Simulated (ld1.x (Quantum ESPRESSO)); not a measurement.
Logarithmic derivatives: Co (Z = 27), TM semilocal

ld1.x (Quantum ESPRESSO) 7.5 input, shortened:

```
&input
   title='Co', zed=27., rel=1, dft='PZ', iswitch=3,
   config='[Ar] 3d8 4s1 4p0'
 /
 &inputp
   pseudotype=1, tm=.true., lloc=2,
   nlcc=.true., new_core_ps=.true., rcore=0.90
 /
3
4S  1  0   1.00   0.00  2.60  2.60  0.0
3P  2  1   6.00   0.00  1.05  1.05  0.0
3D  3  2   8.00   0.00  0.95  0.95  0.0
 &test
   configts(1)='3p6 3d8 4s1 4p0'
 /
```

The phase is arctan(r·u′/u) with u = r·R(r), unwrapped; energies in Ry, scanned from -6 to 5 Ry. A pole is an energy at which the radial function vanishes at the test radius. The pseudo phase is shifted by a multiple of π to meet the all-electron one at the reference energy, and phase errors are pseudo minus all-electron; the curves can meet again beyond the range given. Levels narrower than the energy grid can be missing from the lists of poles. n/a: not evaluated, since a narrow level or a reset projector energy made the automatic matching unsafe.

```
channel  radius (bohr)  reference energy (Ry)  poles, all-electron  poles, pseudo  unbroken range about the reference energy with phases within 0.05 rad  phase error 1 Ry above the reference energy (rad)
      s           2.85                  -0.34                 0.94           0.88                                                              below 1.9                                             -0.009
      p           2.85                  -4.47                 1.83           1.81                                                                    n/a                                                n/a
      d           2.85                  -0.33          -0.24, 3.47    -0.24, 3.49                                                        the whole range                                             +0.001
```

Phases in the p channel:

```tsv
E (Ry)	all-electron	pseudo
-6.00	1.423	1.423
-5.48	1.415	1.415
-4.96	1.405	1.405
-4.44	-1.712	-1.712
-3.92	-1.754	-1.754
-3.40	-1.770	-1.770
-2.88	-1.790	-1.790
-2.36	-1.816	-1.816
-1.84	-1.854	-1.854
-1.32	-1.915	-1.915
-0.80	-2.033	-2.033
-0.28	-2.352	-2.355
0.24	-3.527	-3.541
0.76	-4.371	-4.376
1.28	-4.601	-4.604
1.80	-4.707	-4.710
2.32	-4.780	-4.784
2.84	-4.849	-4.854
3.36	-4.935	-4.944
3.88	-5.090	-5.112
4.40	-5.538	-5.634
4.92	-6.871	-6.992
```

Cost: the run behind this took 2.4 s (wall time) on one thread (processor not recorded).
